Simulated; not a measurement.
```yaml
crystal:
  periodic: [false, false, false]
  atoms:
    - {symbol: B, position_ang: [-1.214485, 0.442211, 0.270679]}
    - {symbol: Si, position_ang: [0.182013, -0.606064, 1.145290]}
    - {symbol: S, position_ang: [-0.143600, -0.677616, -1.123998]}
    - {symbol: C, position_ang: [1.093863, 0.373198, -1.579732]}
    - {symbol: N, position_ang: [1.936353, 1.077598, -1.934266]}
    - {symbol: H, position_ang: [-2.296867, -0.066080, 0.240951]}
    - {symbol: H, position_ang: [-1.051661, 1.600839, 0.048484]}
    - {symbol: H, position_ang: [-0.007149, -2.006808, 1.595294]}
    - {symbol: H, position_ang: [1.590033, -0.183479, 1.320199]}
basis:
  gaussian: {orbitals: def2-TZVPPP}
magnetization: {spin_polarized: true, initial_magnetization: 2}
hamiltonian: {xc: {name: wB97}}
scf: {lower_state_search: light}
```

```sh
$ dft run in.yaml --threads 2 --pin off --events-out ev --progress --plain --max-ram 4352MiB
```

Shortened log:

```
Error: <dir> can't be read: No such file or directory (os error 2)
```
